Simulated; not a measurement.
Relaxation of [GaCl]+ (multiplicity 4; pre-relaxed with PBE0/def2-TZVP). Method: frozen-core CCSD(T)/def2-TZVP, unrestricted as run.

Input:
```yaml
crystal:
  periodic: [false, false, false]
  atoms:
    - { symbol: Ga, position_ang: [-0.737679, -0.642199, -0.707325] }
    - { symbol: Cl, position_ang: [0.737679, 0.642199, 0.707325] }
basis:
  gaussian: { orbitals: def2-TZVP }
correlation:
  method: ccsd_t
scf:
  omitted_lower_state_checks: [cluster_reference, increment]
total_charge: 1
magnetization:
  spin_polarized: true
  initial_magnetization: 3
relax:
  f_tol: 0.004
  max_steps: 150
  escape_saddle: false
```

Output:

```
[...]
densities: 0.51 GiB planned
second order -8.26734141 eV of doubles, -0.00000000 eV of singles
coupled cluster: 0.38 GiB planned
cycle   1  -8.44619157 eV  change   -1.8e-1 eV  update   7.5e-2  0.49 s
cycle   2  -8.75756806 eV  change   -3.1e-1 eV  update   2.5e-2  0.51 s
cycle   3  -8.81751266 eV  change   -6.0e-2 eV  update   1.4e-2  0.51 s
cycle   4  -8.81549693 eV  change    2.0e-3 eV  update   5.6e-3  0.48 s
cycle   5  -8.81648461 eV  change   -9.9e-4 eV  update   2.6e-3  0.55 s
cycle   6  -8.81682940 eV  change   -3.4e-4 eV  update   1.2e-3  0.54 s
cycle   7  -8.81696738 eV  change   -1.4e-4 eV  update   6.1e-4  0.46 s
cycle   8  -8.81711602 eV  change   -1.5e-4 eV  update   4.2e-4  0.45 s
cycle   9  -8.81709911 eV  change    1.7e-5 eV  update   2.5e-4  0.50 s
cycle  10  -8.81707373 eV  change    2.5e-5 eV  update   1.0e-4  0.64 s
cycle  11  -8.81712603 eV  change   -5.2e-5 eV  update   3.5e-5  0.56 s
cycle  12  -8.81710616 eV  change    2.0e-5 eV  update   1.3e-5  0.48 s
cycle  13  -8.81711390 eV  change   -7.7e-6 eV  update   4.4e-6  0.46 s
cycle  14  -8.81710770 eV  change    6.2e-6 eV  update   1.9e-6  0.46 s
cycle  15  -8.81710737 eV  change    3.3e-7 eV  update   8.6e-7  0.43 s
cycle  16  -8.81710708 eV  change    2.9e-7 eV  update   3.7e-7  0.44 s
cycle  17  -8.81710711 eV  change   -2.6e-8 eV  update   1.9e-7  0.43 s
cycle  18  -8.81710716 eV  change   -5.0e-8 eV  update   8.5e-8  0.51 s
perturbative tasks: 0 of 28560
perturbative tasks: 1428 of 28560
perturbative tasks: 2856 of 28560
perturbative tasks: 4284 of 28560
perturbative tasks: 5712 of 28560
perturbative tasks: 7140 of 28560
perturbative tasks: 8568 of 28560
perturbative tasks: 9996 of 28560
perturbative tasks: 11424 of 28560
perturbative tasks: 12852 of 28560
perturbative tasks: 14280 of 28560
perturbative tasks: 15708 of 28560
perturbative tasks: 17136 of 28560
perturbative tasks: 18564 of 28560
perturbative tasks: 19992 of 28560
perturbative tasks: 21420 of 28560
perturbative tasks: 22848 of 28560
perturbative tasks: 24276 of 28560
perturbative tasks: 25704 of 28560
perturbative tasks: 27132 of 28560
perturbative correction -0.34403442 eV, -0.0126430319 hartree
the calculation of the forces begins
relax step   1: F+E_penalty+E_count = -64836.65217558 eV  Δ(F+E_penalty+E_count) = +0.000e0 eV  max|allowed force component| = 1.180e-2 eV/Å  Δτ_max = 0.0000 Å  (429 SCF iters, accepted)
these checks for a lower state are left out or cut short: starts, cluster_reference, orbital_swaps, neighbouring_geometries, increment
integrals: 0.11 GiB planned
573 factors; integrals over basis functions are off by at most 3.9e-4 eV
mean field: 0.24 GiB planned
mean field -64827.49030601 eV, -2382.3663270946 hartree, gradient 2.7e-6 eV, S^2 3.763879; 0 other end points of the search recorded, 0 dependent functions left out
14 core orbitals not correlated
reference -64827.49030601 eV, -2382.3663270946 hartree; 11, 8 occupied and 60, 63 virtual orbitals, 573 factors
densities: 0.51 GiB planned
second order -8.26816626 eV of doubles, -0.00000000 eV of singles
coupled cluster: 0.38 GiB planned
cycle   1  -8.44689660 eV  change   -1.8e-1 eV  update   7.5e-2  0.63 s
cycle   2  -8.75829473 eV  change   -3.1e-1 eV  update   2.5e-2  0.81 s
cycle   3  -8.81823313 eV  change   -6.0e-2 eV  update   1.4e-2  0.70 s
cycle   4  -8.81621773 eV  change    2.0e-3 eV  update   5.6e-3  0.65 s
cycle   5  -8.81719904 eV  change   -9.8e-4 eV  update   2.6e-3  0.63 s
cycle   6  -8.81754481 eV  change   -3.5e-4 eV  update   1.2e-3  0.42 s
cycle   7  -8.81768231 eV  change   -1.4e-4 eV  update   6.1e-4  0.53 s
cycle   8  -8.81783207 eV  change   -1.5e-4 eV  update   4.2e-4  0.57 s
cycle   9  -8.81781490 eV  change    1.7e-5 eV  update   2.5e-4  0.62 s
cycle  10  -8.81778959 eV  change    2.5e-5 eV  update   1.0e-4  0.61 s
cycle  11  -8.81784173 eV  change   -5.2e-5 eV  update   3.5e-5  0.72 s
cycle  12  -8.81782193 eV  change    2.0e-5 eV  update   1.3e-5  0.69 s
cycle  13  -8.81782962 eV  change   -7.7e-6 eV  update   4.3e-6  0.71 s
cycle  14  -8.81782353 eV  change    6.1e-6 eV  update   1.9e-6  0.53 s
cycle  15  -8.81782315 eV  change    3.8e-7 eV  update   8.6e-7  0.67 s
cycle  16  -8.81782288 eV  change    2.7e-7 eV  update   3.7e-7  0.52 s
cycle  17  -8.81782287 eV  change    4.7e-9 eV  update   1.9e-7  0.53 s
cycle  18  -8.81782297 eV  change   -9.7e-8 eV  update   8.7e-8  0.59 s
perturbative tasks: 0 of 28560
perturbative tasks: 1428 of 28560
perturbative tasks: 2856 of 28560
perturbative tasks: 4284 of 28560
perturbative tasks: 5712 of 28560
perturbative tasks: 7140 of 28560
perturbative tasks: 8568 of 28560
perturbative tasks: 9996 of 28560
perturbative tasks: 11424 of 28560
perturbative tasks: 12852 of 28560
perturbative tasks: 14280 of 28560
perturbative tasks: 15708 of 28560
perturbative tasks: 17136 of 28560
perturbative tasks: 18564 of 28560
perturbative tasks: 19992 of 28560
perturbative tasks: 21420 of 28560
perturbative tasks: 22848 of 28560
perturbative tasks: 24276 of 28560
perturbative tasks: 25704 of 28560
perturbative tasks: 27132 of 28560
perturbative correction -0.34407495 eV, -0.0126445212 hartree
the calculation of the forces begins
relax step   2: F+E_penalty+E_count = -64836.65220393 eV  Δ(F+E_penalty+E_count) = -2.835e-5 eV  max|allowed force component| = 3.579e-3 eV/Å  Δτ_max = 0.0011 Å  (32 SCF iters, accepted)
these checks for a lower state are left out or cut short: cluster_reference, increment
integrals: 0.11 GiB planned
573 factors; integrals over basis functions are off by at most 3.9e-4 eV
mean field: 0.24 GiB planned
mean field evaluation 128: about -64827.3377 eV, gradient 9.9e-1 eV
mean field evaluation 160: about -64827.3576 eV, gradient 2.8e-6 eV
mean field evaluation 192: about -64827.3576 eV, gradient 3.4e-2 eV
mean field -64827.49030601 eV, -2382.3663270946 hartree, gradient 2.7e-6 eV, S^2 3.763879; 11 other end points of the search recorded, 0 dependent functions left out
14 core orbitals not correlated
reference -64827.49030601 eV, -2382.3663270946 hartree; 11, 8 occupied and 60, 63 virtual orbitals, 573 factors
densities: 0.51 GiB planned
second order -8.26816626 eV of doubles, -0.00000000 eV of singles
coupled cluster: 0.38 GiB planned
cycle   1  -8.44689660 eV  change   -1.8e-1 eV  update   7.5e-2  0.52 s
cycle   2  -8.75829473 eV  change   -3.1e-1 eV  update   2.5e-2  0.46 s
cycle   3  -8.81823313 eV  change   -6.0e-2 eV  update   1.4e-2  0.44 s
cycle   4  -8.81621773 eV  change    2.0e-3 eV  update   5.6e-3  0.46 s
cycle   5  -8.81719904 eV  change   -9.8e-4 eV  update   2.6e-3  0.43 s
cycle   6  -8.81754481 eV  change   -3.5e-4 eV  update   1.2e-3  0.43 s
cycle   7  -8.81768231 eV  change   -1.4e-4 eV  update   6.1e-4  0.42 s
cycle   8  -8.81783207 eV  change   -1.5e-4 eV  update   4.2e-4  0.42 s
cycle   9  -8.81781490 eV  change    1.7e-5 eV  update   2.5e-4  0.45 s
cycle  10  -8.81778959 eV  change    2.5e-5 eV  update   1.0e-4  0.45 s
cycle  11  -8.81784175 eV  change   -5.2e-5 eV  update   3.5e-5  0.44 s
cycle  12  -8.81782194 eV  change    2.0e-5 eV  update   1.3e-5  0.46 s
cycle  13  -8.81782965 eV  change   -7.7e-6 eV  update   4.3e-6  0.45 s
cycle  14  -8.81782352 eV  change    6.1e-6 eV  update   1.9e-6  0.44 s
cycle  15  -8.81782313 eV  change    3.9e-7 eV  update   8.6e-7  0.53 s
cycle  16  -8.81782288 eV  change    2.4e-7 eV  update   3.7e-7  0.58 s
cycle  17  -8.81782287 eV  change    1.3e-8 eV  update   1.8e-7  0.63 s
cycle  18  -8.81782294 eV  change   -6.8e-8 eV  update   8.7e-8  0.57 s
perturbative tasks: 0 of 28560
perturbative tasks: 1428 of 28560
perturbative tasks: 2856 of 28560
perturbative tasks: 4284 of 28560
perturbative tasks: 5712 of 28560
perturbative tasks: 7140 of 28560
perturbative tasks: 8568 of 28560
perturbative tasks: 9996 of 28560
perturbative tasks: 11424 of 28560
perturbative tasks: 12852 of 28560
perturbative tasks: 14280 of 28560
perturbative tasks: 15708 of 28560
perturbative tasks: 17136 of 28560
perturbative tasks: 18564 of 28560
perturbative tasks: 19992 of 28560
perturbative tasks: 21420 of 28560
perturbative tasks: 22848 of 28560
perturbative tasks: 24276 of 28560
perturbative tasks: 25704 of 28560
perturbative tasks: 27132 of 28560
perturbative correction -0.34407495 eV, -0.0126445210 hartree
the calculation of the forces begins
Total energy: -64836.65220389 eV, -2382.7030206317 hartree
Atom 0 at    -0.736996    -0.641604    -0.706670 Å, force     0.003579     0.003116     0.003432 eV/Å
Atom 1 at     0.736996     0.641604     0.706670 Å, force    -0.003579    -0.003116    -0.003432 eV/Å
Dipole moment:     0.034239     0.029807     0.032830 e Å
Checks for a lower state left out: cluster_reference, increment
```

Vibrations at the relaxed geometry, end of the output:

```
perturbative tasks: 4284 of 28560
perturbative tasks: 5712 of 28560
perturbative tasks: 7140 of 28560
perturbative tasks: 8568 of 28560
perturbative tasks: 9996 of 28560
perturbative tasks: 11424 of 28560
perturbative tasks: 12852 of 28560
perturbative tasks: 14280 of 28560
perturbative tasks: 15708 of 28560
perturbative tasks: 17136 of 28560
perturbative tasks: 18564 of 28560
perturbative tasks: 19992 of 28560
perturbative tasks: 21420 of 28560
perturbative tasks: 22848 of 28560
perturbative tasks: 24276 of 28560
perturbative tasks: 25704 of 28560
perturbative tasks: 27132 of 28560
perturbative correction -0.34412021 eV, -0.0126461846 hartree
the calculation of the forces begins
mean field evaluation 224: about -64827.4895 eV, gradient 1.2e-6 eV
Total energy: -64836.65220411 eV, -2382.7030206397 hartree
Atom 0 at    -0.736996    -0.641604    -0.706670 Å, force     0.003579     0.003116     0.003432 eV/Å
Atom 1 at     0.736996     0.641604     0.706670 Å, force    -0.003579    -0.003116    -0.003432 eV/Å
Dipole moment:     0.034239     0.029807     0.032830 e Å
Vibrations: 264.56 cm⁻¹, zero-point energy 0.016400 eV
Checks for a lower state left out: cluster_reference, increment
```

Outcome: the intended bonds are there; minimum. At this level the state lies 118.7 kcal/mol above the end found at multiplicity 2. <S²> of the reference = 3.76. Bonds are judged by distance (1.2 times the sum of covalent radii, 1.32 for bridging hydrogen, 1.5 where pieces are held stiffly; atoms across a flat four-ring of two O, N, S or halogen bridges, and doubly bridged s-block atoms, are not joined).
